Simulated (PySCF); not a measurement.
Compound: Nb(NMe)F3, CH3F3NNb (singlet state).
SMILES: `C[N]=[Nb]([F])([F])[F]`

A linear-response calculation (PySCF, def2-SVPD basis, gas phase, vertical, core orbitals frozen in the response) gave these numbers; the functional is withheld.

Orbital energies (eV): HOMO-3 -12.03, HOMO-2 -11.92, HOMO-1 -8.26, HOMO -8.26, LUMO -1.54, LUMO+1 -1.54, LUMO+2 -0.70.

```tsv
state	E (eV)	f	main configurations (H = HOMO, L = LUMO)
S1	4.73	0.0000	H-1/H→L/L+1 (≥81%)
S2	4.98	0.0019	H-1/H→L/L+1 (≥89%)
S3	4.99	0.0021	H-1/H→L/L+1 (≥89%)
S4	5.27	0.026	H-1/H→L/L+1 (≥68%)
S5	5.98	0.011	H-1/H→L+2 (≥96%)
S6	5.99	0.011	H-1/H→L+2 (≥96%)
```

Triplets, Tamm–Dancoff:

| state | E (eV) | λ (nm) | main configurations (H = HOMO, L = LUMO) |
| --- | --- | --- | --- |
| T1 | 4.13 | 300.2 | H-1/H→L/L+1 (≥70%) |
| T2 | 4.40 | 281.9 | H-1/H→L/L+1 (≥78%) |
| T3 | 4.40 | 281.8 | H-1/H→L/L+1 (≥77%) |

Vertical ionisation energy by ΔSCF with the same functional: 10.29 eV. Mean static polarisability: 59.4 au.

Orbitals of the list HOMO-3 to LUMO+2 that lie within 0.01 eV of each other are written together with a slash and their weights summed (≥ marks a lower bound); for degenerate orbitals outside that list single weights are arbitrary.

Question: Name the functional.
A. HF
B. PBE
C. CAM-B3LYP
D. PBE0

Answer: D. PBE0 is a global hybrid with 25% exact exchange. In this run −ε(HOMO) = 8.26 eV differs from the ΔSCF value by -2.03 eV, and S1 differs from the orbital gap of 6.72 eV by -1.99 eV. The ratio −ε(HOMO)/IP is 0.80. Small neutral molecules mostly give 0.7 to 0.83 with PBE0, 0.5 to 0.7 with PBE, 0.85 to 0.93 with CAM-B3LYP; Hartree–Fock can't fall below 1, since the ion's relaxation only lowers the ΔSCF value.

Level of theory: TDDFT PBE0/def2-SVPD, vertical, gas phase, core orbitals frozen in the response, def2 core potentials past Kr in PySCF 2.14.0, density-fitted response routines. Isolated species at its PBE0-D3(BJ)/def2-SVP geometry, gas phase. Spin–orbit coupling is left out.

The TDDFT PBE0/def2-SVPD run behind this (9 atoms in its input) needed 84 s (wall time) on one thread (processor not recorded).
